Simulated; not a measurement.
Results of a calculation; reference values are marked as such.
Species: Os XVIII. Configuration: [Kr] 4d10 4f12 5s1 (the NIST ground configuration).

Level of theory: Dirac Kohn-Sham, exchange-only PBE, spin-unpolarised, spherical densities, finite nucleus; open shells fill j = l - 1/2 first; Fermi nuclear charge, rms radius 5.4126 fm (a radial shooting solver on a logarithmic mesh with Libxc functionals).

Energy parts (hartree):
part                   energy
total             -17169.4639
kinetic            19493.7792
electron-nucleus  -42171.2168
Hartree             5830.8447
exchange            -322.8709

Orbitals (lengths in bohr, moments of r in powers of bohr; r(90%) holds 90 % of the orbital's charge):
orbital  occ.  eigenvalue (hartree)  r(90%)
1s1/2       2             -2724.306  0.0323
2s1/2       2             -485.9667   0.116
2p1/2       2             -466.0258   0.102
2p3/2       4             -409.7325   0.113
3s1/2       2             -123.8994   0.284
3p1/2       2             -114.9544   0.276
3p3/2       4             -102.6638   0.297
3d3/2       4             -87.64618   0.270
3d5/2       6             -84.98141   0.276
4s1/2       2             -36.93773   0.614
4p1/2       2             -33.16380   0.626
4p3/2       4             -30.20876   0.670
4d3/2       4             -23.98719   0.701
4d5/2       6             -23.42696   0.715
4f5/2       6             -15.47221   0.786
5s1/2       1             -15.37088    1.24
4f7/2       6             -15.35186   0.793
5p1/2       0             -13.96508    1.30
5p3/2       0             -13.21729    1.36
6s1/2       0              -8.61644    2.09

The highest occupied level is 4f7/2 at -417.75 eV. Summed over all electrons, <r^2> = 9.633 bohr^2, which gives a Langevin (diamagnetic) susceptibility term of -7.63 x 10^-6 cm^3/mol. The density falls to 0.001 e/bohr^3 at r = 1.74 bohr. The electron density at the nucleus is 1.675e+06 e/bohr^3.

The calculation behind this needed 0.14 s (wall time) on one thread (processor not recorded).
